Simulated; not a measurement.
Computed with an electronic-structure code on PBE0-D4/def2-TZVP structures; ΔE is electronic, products minus reactants. CCSD(T)/CBS is the MP2 limit (def2-TZVPP, def2-QZVPP) plus CCSD(T) − MP2 in def2-TZVPP, frozen cores. DFT in def2-TZVPP. For Ge, Se outer-core shells are correlated without core-valence functions, which leaves a few kJ/mol of doubt a bond. Scalar relativity is left out up to krypton. Each species was taken in one conformer, which may not be the lowest.

Consider the redistribution: `O=C([SiH3])[SeH]` + `[CH3][GeH]([SH])[Cl]` → `[CH3][GeH]([Cl])[SeH]` + `O=C([SiH3])S`.

`O=C([SiH3])[SeH]`:

Cartesian coordinates in Å:
```
O -0.232 -1.835 1.056
C -0.185 -0.671 0.785
Si 0.246 -0.082 -0.998
Se -0.538 0.661 2.174
H 0.176 1.396 -1.093
H 1.618 -0.560 -1.289
H -0.734 -0.716 -1.912
H -0.350 1.807 1.278
```

`[CH3][GeH]([SH])[Cl]`:

Z-matrix (Å, degrees):
```
C
Ge 1 1.938
H 1 1.091 2 109.7
H 1 1.090 2 109.6 3 -120.5
H 1 1.090 2 109.5 3 120.0
S 2 2.212 1 112.3 3 -60.1
Cl 2 2.165 1 106.5 3 179.5
H 2 1.534 1 115.4 3 61.2
H 6 1.344 2 93.9 1 -46.9
```

`[CH3][GeH]([Cl])[SeH]`:

Cartesian coordinates in Å:
```
C 1.071 -0.180 0.617
Ge -0.464 0.667 -0.211
Cl 0.128 1.175 -2.231
Se -2.345 -0.734 -0.241
H 0.836 -0.438 1.650
H 1.327 -1.085 0.067
H 1.920 0.505 0.592
H -0.921 1.975 0.449
H -1.552 -1.886 -0.691
```

`O=C([SiH3])S`:

Z-matrix (Å, degrees):
```
Si
C 1 1.927
H 1 1.482 2 107.1
H 1 1.484 2 110.0 3 120.6
H 1 1.482 2 107.1 3 -118.8
S 2 1.785 1 115.2 3 -120.6
O 2 1.201 1 121.5 3 59.4
H 6 1.346 2 95.2 1 -180.0
```

| species | ωB97M-V energy (Eh) |
| --- | --- |
| `O=C([SiH3])[SeH]` | -2806.61736 |
| `[CH3][GeH]([SH])[Cl]` | -2976.44426 |
| `[CH3][GeH]([Cl])[SeH]` | -4979.67979 |
| `O=C([SiH3])S` | -803.38774 |

Question: Work out ΔE.

Answer: ΔE = (-4979.67979) + (-803.38774) − (-2806.61736) − (-2976.44426) = -0.00591 Eh = -15.5 kJ/mol. CCSD(T)/CBS gives -12.9 kJ/mol.

Largest T1 diagnostic among the species: 0.017.

In def2-TZVPP, CCSD(T) changes the Hartree–Fock value by +6.5 kJ/mol (the triples alone add +0.9 kJ/mol) and MP2 changes it by +5.6 kJ/mol.

Wall times of runs on species here (8 to 9 atoms): PBE0-D4/def2-TZVPP single point (4 runs), 2.5 to 4.9 s each on 2 to 4 threads; wB97M-V/def2-TZVPP single point (4 runs), 9.5 to 16 s each on 2 to 4 threads; PBE0-D4/def2-TZVP relaxation (4 runs), 9 to 28 s each on 2 to 4 threads, plus one NVIDIA H100 GPU for one of the runs; PBE0-D4/def2-TZVP vibrational analysis (3 runs), 33 s to 2.9 min each on 2 to 4 threads, plus one NVIDIA H100 GPU for one of the runs. They ran on AMD EPYC 7R13 or Arm Neoverse V1. The hosts and some GPUs were shared, and the program was a development build.
